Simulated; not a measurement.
Geometry optimisation, RKS PBE-D4/6-31G.

input.yaml

```yaml
crystal:
  periodic: [false, false, false]
  atoms:
    - { symbol: O, position_ang: [0.2384, -2.6589, 0.1941] }
    - { symbol: C, position_ang: [0.2173, -1.3706, 0.3578] }
    - { symbol: O, position_ang: [0.7211, -0.8409, 1.5175] }
    - { symbol: B, position_ang: [-0.2671, -0.4063, -0.7484] }
    - { symbol: Si, position_ang: [-0.3109, 1.5049, -0.5314] }
    - { symbol: H, position_ang: [1.1209, -1.435, 2.252] }
    - { symbol: H, position_ang: [-0.7653, -0.869, -1.7341] }
    - { symbol: H, position_ang: [1.1152, 1.9793, -0.3526] }
    - { symbol: H, position_ang: [-0.8964, 2.1729, -1.6558] }
    - { symbol: H, position_ang: [-1.0899, 1.8724, 0.7039] }
basis:
  gaussian: { orbitals: "6-31G" }
hamiltonian:
  xc: pbe
  dispersion: d4
relax:
  f_tol: 0.02
  max_steps: 50
output:
  orbitals: {}
```

Launched with:

```bash
$ dft run input.yaml --threads 1 --pin off --max-ram 2048MiB --backend cpu --events-out ev --progress --plain --runs-dir out
```

Question: Where does it end, and by what steps?

Answer: The run converged. Limits of this set-up: no polarisation functions. After 25 steps the energy has fallen by 0.641 eV; O1 moved furthest, 1.40 Å.

| step | energy less start (eV) | largest force component (eV/Å) | accepted |
| --- | --- | --- | --- |
| 0 | 0.0000 | 4.161 | yes |
| 1 | -0.2531 | 2.032 | yes |
| 2 | -0.3792 | 1.136 | yes |
| 3 | -0.3867 | 0.516 | yes |
| 4 | -0.3896 | 1.144 | yes |
| 5 | -0.4454 | 0.322 | yes |
| 6 | -0.4826 | 0.542 | yes |
| 7 | -0.5090 | 1.168 | yes |
| 8 | -0.4829 | 1.592 | no |
| 9 | -0.5455 | 0.421 | yes |
| 10 | -0.5678 | 0.292 | yes |
| 11 | -0.5950 | 0.209 | yes |
| 12 | -0.6127 | 0.378 | yes |
| 13 | -0.6118 | 0.754 | no |
| 14 | -0.6264 | 0.297 | yes |
| 15 | -0.6312 | 0.397 | yes |
| 16 | -0.6370 | 0.076 | yes |
| 17 | -0.6378 | 0.065 | yes |
| 18 | -0.6385 | 0.045 | yes |
| 19 | -0.6390 | 0.030 | yes |
| 20 | -0.6397 | 0.049 | yes |
| 21 | -0.6400 | 0.050 | yes |
| 22 | -0.6402 | 0.052 | yes |
| 23 | -0.6404 | 0.032 | yes |
| 24 | -0.6405 | 0.028 | yes |
| 25 | -0.6406 | 0.008 | yes |

```xyz
10
Properties=species:S:1:pos:R:3
O 1.250 -1.838 -0.322
C 0.375 -1.303 0.408
O 0.301 -1.490 1.770
B -0.621 -0.378 -0.338
Si -0.211 1.583 -0.635
H 1.030 -2.100 2.075
H -1.596 -0.876 -0.837
H 1.142 2.014 -0.112
H -0.310 1.952 -2.102
H -1.276 2.385 0.097
```

The run took 67 s on 1 thread of Arm Neoverse V2, on a shared host, peak memory 0.15 GiB.
